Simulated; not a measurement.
Reactions of C$_{2}$H$_{8}$OSi (`CC[SiH2]O`).

Isolated molecules relaxed with PBE0-D4/def2-TZVP; ΔE leaves out vibrations. CCSD(T)/CBS is the MP2 limit (def2-TZVPP, def2-QZVPP) plus CCSD(T) − MP2 in def2-TZVPP, frozen cores. This one scheme is used for every species, atoms too. Functionals use def2-TZVPP. B3LYP here is the variant with VWN-RPA as its local correlation; programs differ in this. Open shells (•) are unrestricted, without spin–orbit coupling. Spin–orbit coupling would lower the free atoms: a little for C, O, Si. One conformer a species, not always the lowest.

| reaction | B3LYP-D4 (kcal/mol) | PBE-D4 (kcal/mol) | r2SCAN-D4 (kcal/mol) | ωB97M-V (kcal/mol) | CCSD(T)/CBS(def2) (kcal/mol) |
| --- | --- | --- | --- | --- | --- |
| `CC[SiH2]O` + `S[SiH2]Cl` → `CCS[SiH2]Cl` + `O[SiH3]` | 9.5 | 9.6 | 10.5 | 10.7 | 9.9 |
| `CC[SiH2]O` → H₂ + `CC[Si]O` | 45.9 | 44.6 | 49.9 | 46.1 | 47.7 |
| `CC[SiH2]O` + `N[SiH2][AlH2]` → `O[SiH2]N[SiH2][AlH2]` + `CC` | -20.2 | -18.3 | -19.6 | -19.4 | -19.9 |
| `CC[SiH2]O` → 2 C• + 8 H• + O• + Si• | 1058.3 | 1066.1 | 1059.2 | 1061.7 | 1061.5 |
| `CC[SiH2]O` + H–F → `CC[SiH2]F` + H₂O | -11.5 | -10.8 | -11.6 | -11.4 | -11.2 |
| `CC[SiH2]O` + PH₃ → `CC[SiH2]P` + H₂O | 16.9 | 12.6 | 16.0 | 17.4 | 15.7 |
| `CC[SiH2]O` + `N[SiH](O)Cl` → `O[SiH2]N[SiH](O)Cl` + `CC` | -19.3 | -17.1 | -18.8 | -18.7 | -18.8 |
| `CC[SiH2]O` + `O[SiH](O)O` → `O[SiH2]C[Si](O)(O)O` + CH₄ | -22.1 | -22.3 | -23.3 | -22.6 | -21.5 |
| `CC[SiH2]O` + `CO[SiH](O)O` → `CO[SiH](O)O[SiH2]O` + `CC` | -34.3 | -30.1 | -33.4 | -33.0 | -33.5 |
| `CC[SiH2]O` → H₂O + `CC[SiH]` | 76.7 | 75.2 | 82.0 | 77.1 | 77.2 |

Largest T1 diagnostic: 0.013, for `CC[Si]O`.

Wall-clock times of runs on species here (2 to 15 atoms): PBE-D4/def2-TZVPP single point (22 runs), 0.1 to 7 s each on 2 to 4 threads, plus one NVIDIA H100 GPU for 3 of the runs; PBE0-D4/def2-TZVP vibrational analysis (17 runs), 0.15 s to 2.8 min each on 2 to 4 threads, plus one NVIDIA H100 GPU for one of the runs. They ran on various AMD EPYC, Arm Neoverse and Intel Xeon processors (where recorded). Some hosts and some GPUs were shared with other jobs. The program was a development build.
